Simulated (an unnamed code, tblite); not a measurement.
Cost and result up the ladder for MnCl tetracyanoporphyrin (C24H8ClMnN8) (42 atoms). Charge 0, multiplicity 5. Geometry: r2SCAN-D4/def2-SVP.

Cartesian coordinates in Å:
```
N 0.784 4.168 4.286
C 0.624 3.369 3.453
C 0.424 2.393 2.429
C 1.207 2.500 1.269
C 2.184 3.533 1.052
C 2.731 3.297 -0.177
C 2.079 2.123 -0.694
N 1.142 1.653 0.191
C 2.368 1.555 -1.944
C 3.377 2.181 -2.738
N 4.197 2.695 -3.388
C 1.740 0.417 -2.473
C 2.045 -0.143 -3.763
C 1.236 -1.232 -3.913
C 0.447 -1.323 -2.714
N 0.754 -0.304 -1.848
C -0.512 -2.321 -2.482
C -0.701 -3.306 -3.499
N -0.858 -4.106 -4.331
C -1.299 -2.423 -1.324
C -2.284 -3.451 -1.112
C -2.830 -3.215 0.116
C -2.172 -2.047 0.638
N -1.249 -1.565 -0.255
C -2.456 -1.482 1.891
C -3.454 -2.117 2.691
N -4.273 -2.632 3.342
C -1.833 -0.340 2.416
C -2.147 0.227 3.701
C -1.337 1.315 3.853
C -0.540 1.400 2.658
N -0.860 0.392 1.783
H 2.412 4.330 1.758
H 3.504 3.859 -0.699
H 2.786 0.258 -4.453
H 1.168 -1.920 -4.755
H -2.516 -4.244 -1.822
H -3.610 -3.772 0.635
H -2.894 -0.169 4.388
H -1.275 2.008 4.690
Mn 0.153 -0.126 0.092
Cl 1.738 -1.436 1.048
```

The unnamed code on 2 threads of AMD EPYC 7R13 on a shared host and a share (18 GiB) of an NVIDIA H100 80GB HBM3; xTB runs through tblite. Times are rough, summed over both states, and most runs start from the orbitals of an earlier one. No level here is sound enough to serve as a yardstick. The other state is a triplet at its own geometry.

The xTB rows come from tblite. Single mean-field runs in def2-SVP are fitted with def2-universal-jkfit.

Run but left out: HF/STO-3G (quintet: ⟨S²⟩ 10.22, where a pure state has 6.00); PBE0-D4/def2-SVP, HSE06-D4/def2-SVP (triplet: ⟨S²⟩ 2.34, where a pure state has 2.00).

xTB has no spin-polarisation term.

| level | functions | triplet − quintet (eV) | remarks |
| --- | --- | --- | --- |
| BLYP-D4/def2-SVP | 537 | 0.27 | spin-contaminated (⟨S²⟩ 2.13) (triplet) |
| B97M-V/def2-SVP | 537 | 0.58 | – |
| GFN1-xTB | 162 | -1.15 | – |
| PBE-D4/def2-SVP | 537 | 0.38 | spin-contaminated (⟨S²⟩ 2.20) (triplet) |
| r2SCAN-D4/def2-SVP (with forces) | 537 | 0.70 | spin-contaminated (⟨S²⟩ 2.27) (triplet) |
| GFN2-xTB | 154 | -0.83 | – |

Problem. Estimate how long each takes.

Solution. BLYP-D4/def2-SVP 19 s; PBE-D4/def2-SVP 20 s; r2SCAN-D4/def2-SVP (with forces) 33 s; B97M-V/def2-SVP 61 s. On shared hardware such times vary by a factor of up to 3.
